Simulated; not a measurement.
Question: Coulomb parameter of the 4f shell of the promethium ion Pm3+ in the model configuration [Xe] 4f3 6p1, as a second difference U = [E(n + 0.5) + E(n - 0.5) - 2 E(n)] / (0.5)^2 with all orbitals relaxed. "Bare": the charge of the atom changes with n. "Screened": the 6p shell takes up the change at fixed total charge, which measures U(4f,4f) + U(6p,6p) - 2 U(4f,6p). Calculated with a radial shooting solver on a logarithmic mesh with Libxc functionals: scalar-relativistic Kohn-Sham, SCAN, spin-unpolarised, spherical densities, finite nucleus; meta-GGA in the generalised Kohn-Sham scheme; Fermi nuclear charge, rms radius 4.962 fm. Estimate both.

Answer: U(bare) = 19.451 eV, U(screened by 6p) = 9.151 eV, against the Slater integral F0(4f,4f) = 28.635 eV with frozen orbitals.

Timing: 5 timed runs behind this needed 0.13 to 0.15 s of wall time each (median 0.14 s), on one thread (processor not recorded).
